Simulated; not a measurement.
The gradient vanishes at this geometry of Ge3H6 (point group C2v).

```xyz
9

Ge     0.0944     0.5167    -1.7784
Ge    -1.7698     0.2394    -0.1093
Ge     1.7781    -0.1940    -0.0470
H     -3.1654     0.5783    -0.7010
H     -1.5645     1.1575     1.1298
H     -1.8427    -1.2202     0.4241
H      3.2338    -0.2034    -0.5886
H      1.7571     0.7517     1.1881
H      1.4791    -1.6260     0.4824
```
Charge 0, spin multiplicity 1.

Is this stationary point a minimum or a saddle point for PBE/def2-TZVP, restricted? Give the evidence from the Hessian.

Saddle of order 2, 89i, 65i cm⁻¹. Harmonic wavenumbers (cm⁻¹): 89i, 65i, 74, 224, 226, 278 (the lowest ones). The lowest imaginary mode moves mainly H6, H5, H9, H8, H7. Stepping along it and relaxing lowers the energy by 0.52 kcal/mol: the bonds are kept (that point against this one: sorted bond angles differing by up to 8°; Ge–Ge–Ge–H torsions 28/89/156° against 59/60/180°), and the point group is then C2 (minimum). Another start of this set ends 9.11 kcal/mol lower than the final point ([GeH2]1[GeH2][GeH2]1; D3h).
